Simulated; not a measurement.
Reactions of H8N2Si2Sn, SMILES `[NH2][Sn][N]([SiH3])[SiH3]`.

Isolated molecules relaxed with PBE0-D4/def2-TZVP; ΔE leaves out vibrations. CBS: MP2 limit from def2 TZ/QZ plus the TZ coupled-cluster correction, frozen cores. This one scheme is used for every species, atoms too. For atomizations the MP2-based limit and the directly extrapolated one differ by several kJ/mol either way, and by 10 to 25 for some Ge, Se and Sn compounds, so smaller differences from it don't rank the levels. DFT in def2-TZVPP. No spin–orbit coupling; open shells (•) take unrestricted orbitals. Spin–orbit coupling would lower the free atoms: a little for Si; strongly for Sn. def2 core potentials past Kr. Bonds to Ag, Br, Sn are less sure, by a few kJ/mol each and by 10 to 20 or more in all where they break to atoms, as the def2 sets lack core-valence functions. Scalar relativity is left out up to krypton. One conformer a species, not always the lowest.

```
                                                                             reaction  B97M-V (kJ/mol)  LDA (SPW92) (kJ/mol)  CCSD(T)/CBS(def2) (kJ/mol)
               `[NH2][Sn][N]([SiH3])[SiH3]` + HCl → `[NH2][Sn][Cl]` + `[SiH3]N[SiH3]`              -93                   -81                         -79
    `[NH2][Sn][N]([SiH3])[SiH3]` + `O[SiH3]` → `[NH2][Sn][O][SiH3]` + `[SiH3]N[SiH3]`              -40                   -26                         -29
               `[NH2][Sn][N]([SiH3])[SiH3]` + H₂O → `[NH2][Sn][OH]` + `[SiH3]N[SiH3]`              -14                    -6                           0
               `[NH2][Sn][N]([SiH3])[SiH3]` + H₂S → `[NH2][Sn][SH]` + `[SiH3]N[SiH3]`              -49                   -48                         -40
             `[NH2][Sn][N]([SiH3])[SiH3]` + CH₃OH → `C[O][Sn][NH2]` + `[SiH3]N[SiH3]`              -16                   -11                          -5
`[NH2][Sn][N]([SiH3])[SiH3]` + `[Br][Ag]` → `[NH2][Sn][Br]` + `[SiH3][N]([SiH3])[Ag]`               43                    41                          55
                `[NH2][Sn][N]([SiH3])[SiH3]` + H–F → `[NH2][Sn][F]` + `[SiH3]N[SiH3]`              -69                   -51                         -45
                             `[NH2][Sn][N]([SiH3])[SiH3]` → 8 H• + 2 N• + 2 Si• + Sn•             4081                  4576                        4091
```

Largest T1 diagnostic: 0.019, for `[SiH3][N]([SiH3])[Ag]`.

Wall-clock times of runs on species here (2 to 13 atoms): PBE0-D4/def2-TZVPP single point (17 runs), 0.15 to 4.3 s each on 2 to 4 threads; B97M-V/def2-TZVPP single point (17 runs), 0.45 to 11 s each on 2 to 4 threads; PBE0-D4/def2-TZVP relaxation (17 runs), 0.6 to 68 s each on 2 to 4 threads; CCSD(T)/def2-TZVPP single point (17 runs), 0.25 s to 4.2 min each on 2 to 4 threads, plus one NVIDIA H100 GPU for 2 of the runs; PBE0-D4/def2-TZVP vibrational analysis (17 runs), 0.8 s to 2.9 min each on 2 to 4 threads. They ran on various Arm Neoverse and Intel Xeon processors (where recorded). Some hosts and some GPUs were shared with other jobs. The program was a development build.
